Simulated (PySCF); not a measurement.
## GaAt at HSE06

Level: HSE06. basis Ga cc-pVDZ-PP with ECP10, At cc-pVDZ-PP with ECP60; scalar-relativistic core potentials; PySCF 2.14.

For GaAt, the state is ¹Σ⁺ (singlet), closed shell, the bond length is 270.1 pm and the harmonic wavenumber is 191 cm⁻¹. The force constant is 1.12 mdyn/Å, the rotational constant Be is 0.04453 cm⁻¹ and the anharmonicity ωexe is 0.377 cm⁻¹. The vibration–rotation constant αe is 0.000133 cm⁻¹, the well depth De to Ga + At is 82.0 kcal/mol and the dissociation energy D0 is 81.7 kcal/mol. The HOMO–LUMO gap is 4.18 eV. The bond order (Mayer) is 1.20. The dipole moment (positive dipole means Ga(−)At(+)) is -2.61 D.

These are scalar-relativistic numbers at best; spin–orbit coupling would shift them, the dissociation energy most.
